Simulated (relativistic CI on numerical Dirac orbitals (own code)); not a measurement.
**Line list: Forbidden lines, Cf77+**

Computed by Dirac-Coulomb-Breit CI, separate exchange-only KLI orbitals for each configuration, QED by a radiative potential, unscaled Slater integrals (own radial code, finite nucleus).

Configuration list (outside the closed core [Ne]): 3s²3p⁶3d³, 3s²3p⁵3d⁴, 3s3p⁶3d⁴, 3s²3p⁶3d²4s, 3s²3p⁶3d²4p, 3s²3p⁶3d²4d, 3s²3p⁵3d³4s, 3s²3p⁶3d²4f, 3s²3p⁵3d³4p, 3s²3p⁶3d4s4p, 3s3p⁶3d³4s, 3s²3p⁶3d²5s, 3s²3p⁶3d²5p, 3s3p⁶3d³4p, 3s²3p⁶3d4p4d, 3p⁶3d⁴4p, 3s²3p⁶3d²5d, 3s²3p⁶3d²5f, 3s3p⁶3d²4s4p, 3p⁶3d⁵, 3p⁵3d⁶, 3p⁵3d⁵4s, 3s²3p⁶3d4s², 3s²3p⁶4s²4p, 3s²3p⁶4s²4d, 3s²3p⁶3d4s4d, 3s²3p⁶4s4p4d, 3s²3p⁶4s4d², 3s²3p⁵3d4s²4d, 3p⁶3d⁴4s, 3p⁵3d⁴4s², 3s²3p⁶3d4p², 3s²3p⁶4s4p², 3s²3p⁶4p³, 3s²3p⁶4p²4d, 3s²3p⁵3d4s4p², 3s3p⁶3d²4s², 3s3p⁶3d4s²4p, 3s3p⁶3d4s²4d. Double excitations out of closed p, d and f shells are left out; levels of such configurations are missing from the list, as are those of other unlisted configurations, and high levels can miss mixing partners. These lack a partner that the ground configuration has and come out too high: 3s²3p⁵3d³4p.

| λ vac (Å) | Lower | Upper | Type | A (s⁻¹) | log gf |
| --- | --- | --- | --- | --- | --- |
| 3.1762 | 3s²3p⁶3d³ ²D3/2 [1] | 3s²3p⁶3d²4s ⁴P1/2 [265] | E2 | 7.92e+10 | -3.62 |
| 3.1975 | 3s²3p⁶3d³ ⁴F5/2 [2] | 3s²3p⁶3d²4s ⁴F7/2 [269] | E2 | 6.31e+10 | -3.11 |
| 3.2054 | 3s²3p⁶3d³ ²D3/2 [1] | 3s²3p⁶3d²4s ²F5/2 [264] | E2 | 1.03e+11 | -3.02 |
| 3.2072 | 3s²3p⁶3d³ ²D3/2 [1] | 3s²3p⁶3d²4s ⁴F3/2 [263] | E2 | 3.34e+10 | -3.69 |
| 3.4053 | 3s²3p⁶3d³ ⁴F5/2 [2] | 3s²3p⁶3d²4s ⁴P1/2 [265] | E2 | 2.61e+10 | -4.04 |
| 3.4390 | 3s²3p⁶3d³ ⁴F5/2 [2] | 3s²3p⁶3d²4s ²F5/2 [264] | E2 | 2.28e+10 | -3.62 |
| 3.4411 | 3s²3p⁶3d³ ⁴F5/2 [2] | 3s²3p⁶3d²4s ⁴F3/2 [263] | E2 | 6.14e+10 | -3.36 |
| 3.4472 | 3s²3p⁶3d³ ⁴F9/2 [10] | 3s²3p⁶3d²4s ⁴F7/2 [269] | E2 | 5.29e+10 | -3.12 |
| 3.4473 | 3s²3p⁶3d³ ⁴P3/2 [3] | 3s²3p⁶3d²4s ²F5/2 [264] | E2 | 8.53e+09 | -4.04 |
| 3.4494 | 3s²3p⁶3d³ ⁴P3/2 [3] | 3s²3p⁶3d²4s ⁴F3/2 [263] | E2 | 5.76e+10 | -3.39 |
| 3.4503 | 3s²3p⁶3d³ ²H9/2 [4] | 3s²3p⁶3d²4s ²F5/2 [264] | E2 | 1.14e+11 | -2.91 |
| 3.4525 | 3s²3p⁶3d³ ²G7/2 [5] | 3s²3p⁶3d²4s ²F5/2 [264] | E2 | 6.05e+10 | -3.19 |
| 3.4546 | 3s²3p⁶3d³ ²G7/2 [5] | 3s²3p⁶3d²4s ⁴F3/2 [263] | E2 | 4.63e+10 | -3.48 |
| 3.4564 | 3s²3p⁶3d³ ²D5/2 [7] | 3s²3p⁶3d²4s ⁴P1/2 [265] | E2 | 1.81e+11 | -3.19 |
| 3.4570 | 3s²3p⁶3d³ ⁴P1/2 [6] | 3s²3p⁶3d²4s ⁴F3/2 [263] | E2 | 3.28e+10 | -3.63 |
| 3.4932 | 3s²3p⁶3d³ ²D5/2 [7] | 3s²3p⁶3d²4s ⁴F3/2 [263] | E2 | 6.40e+09 | -4.33 |
| 9.0221 | 3s²3p⁵3d⁴ ⁴G°11/2 [128] | 3s²3p⁵3d⁴ ²G°9/2 [231] | M1 | 1.31e+10 | -2.79 |
| 9.0223 | 3s²3p⁵3d⁴ ⁴I°15/2 [88] | 3s²3p⁵3d⁴ ²I°13/2 [186] | M1 | 1.24e+10 | -2.67 |
| 9.0547 | 3s²3p⁵3d⁴ ²D°5/2 [129] | 3s²3p⁵3d⁴ ²F°5/2 [233] | M1 | 4.15e+09 | -3.51 |
| 9.0661 | 3s²3p⁵3d⁴ ⁶F°11/2 [86] | 3s²3p⁵3d⁴ ⁴F°9/2 [183] | M1 | 5.75e+09 | -3.15 |
| 9.0743 | 3s²3p⁵3d⁴ ²F°7/2 [130] | 3s²3p⁵3d⁴ ²F°5/2 [233] | M1 | 1.05e+10 | -3.11 |
| 9.1448 | 3s²3p⁵3d⁴ ²I°13/2 [95] | 3s²3p⁵3d⁴ ²I°13/2 [186] | M1 | 6.64e+09 | -2.93 |
| 9.2011 | 3s²3p⁵3d⁴ ⁴F°9/2 [131] | 3s²3p⁵3d⁴ ²G°9/2 [231] | M1 | 6.45e+09 | -3.09 |
| 9.2025 | 3s²3p⁵3d⁴ ⁴G°11/2 [93] | 3s²3p⁵3d⁴ ⁴F°9/2 [183] | M1 | 3.92e+09 | -3.30 |
| 9.2751 | 3s²3p⁵3d⁴ ⁴F°9/2 [131] | 3s²3p⁵3d⁴ ⁴D°7/2 [230] | M1 | 5.51e+09 | -3.25 |
| 9.4986 | 3s²3p⁵3d⁴ ²H°11/2 [112] | 3s²3p⁵3d⁴ ²I°13/2 [186] | M1 | 2.16e+09 | -3.39 |
| 9.5264 | 3s²3p⁵3d⁴ ²H°9/2 [109] | 3s²3p⁵3d⁴ ⁴F°9/2 [183] | M1 | 4.39e+09 | -3.22 |
| 9.5580 | 3s²3p⁵3d⁴ ²F°7/2 [133] | 3s²3p⁵3d⁴ ⁴D°7/2 [230] | M1 | 5.69e+09 | -3.21 |
| 9.6007 | 3s²3p⁵3d⁴ ²D°5/2 [134] | 3s²3p⁵3d⁴ ⁴D°7/2 [230] | M1 | 5.54e+09 | -3.21 |
| 45.174 | 3s²3p⁶3d³ ⁴F5/2 [2] | 3s²3p⁶3d³ ⁴F7/2 [9] | M1 | 2.56e+08 | -3.20 |

Terms are leading LS components. Brackets give the number of a level in order of energy, since labels repeat. The list gives strong lines, with weight on those to low levels, among the lowest 400 of 3762 levels, so that lines to higher ones, which can be the strongest, are missing. Levels whose partners in the same complex of configurations lie outside the list can be far off, and so can their lines. Rates are taken at the computed energies, electric ones in the length gauge.

At this charge energies of transitions that change n are usually good to better than 1 %, and those within a shell (Δn = 0) to a few per cent.

LS names give the leading component of a level, which can be under half, so a name can repeat, a term be missing and a line seem to break the LS rules.

Time and hardware: the calculation behind this took 4.1 s (wall time) on one thread of Arm Neoverse V1. The host was shared, so the time is rough.
